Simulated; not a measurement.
Species: U59+. Configuration: [Ar] 3d10 4s2 4p3 (the NIST ground configuration).

All-electron calculation, scalar-relativistic Kohn-Sham, LDA (Slater exchange, VWN5 correlation), spin-polarised, spherical densities, finite nucleus; open shells are filled with parallel spins first (spin-orbit coupling, left out, can overturn this in heavy ions); Fermi nuclear charge, rms radius 5.8571 fm. Program: a radial shooting solver on a logarithmic mesh with Libxc functionals.

Energy parts (eV):
| part | energy |
|---|---|
| total | -682500.18 |
| kinetic | 813843.20 |
| electron-nucleus | -1602139.06 |
| Hartree | 114471.80 |
| exchange-correlation | -8676.12 |

Orbitals (lengths in bohr, moments of r in powers of bohr; r(max) is where P^2 peaks):
orbital  occ.  eigenvalue (eV)    r(max)
1s up       1        -119336.0  0.008138
1s down     1        -119331.2  0.008138
2s up       1        -25122.76   0.04832
2s down     1        -25119.78   0.04832
2p up       3        -21484.62   0.04123
2p down     3        -21480.68   0.04124
3s up       1        -8766.428    0.1357
3s down     1        -8762.079    0.1357
3p up       3        -7745.029    0.1379
3p down     3        -7740.177    0.1379
3d up       5        -6892.313    0.1121
3d down     5        -6887.931    0.1121
4s up       1        -4273.384    0.2858
4s down     1        -4255.383    0.2855
4p up       3        -3889.874    0.2989
4p down     0        -3871.716    0.2987

The highest occupied level is 4p up at -3889.9 eV. The density falls to 0.001 e/bohr^3 at r = 0.77 bohr. For comparison, the ionisation energy in NIST's Atomic Spectra Database is 3827 eV (theoretical). In exact Kohn-Sham theory the highest level is minus the ionisation energy; the functional's error, spin-orbit coupling or QED terms that a run lacks, the filling of open shells and the uncertainty of a tabulated value can all part the two. The electron density at the nucleus is 6.746e+06 e/bohr^3 (large components only). The spin density at the nucleus is -208.0 e/bohr^3 (1s -136.3, 2s 32.5, 3s -18.8, 4s -85.3). Summed over all electrons, <r^2> = 0.9366 bohr^2, which gives a Langevin (diamagnetic) susceptibility term of -0.742 x 10^-6 cm^3/mol. Spin moment in Bohr magnetons: 3.

The run behind this needed 0.17 s (wall time) on one thread (processor not recorded).
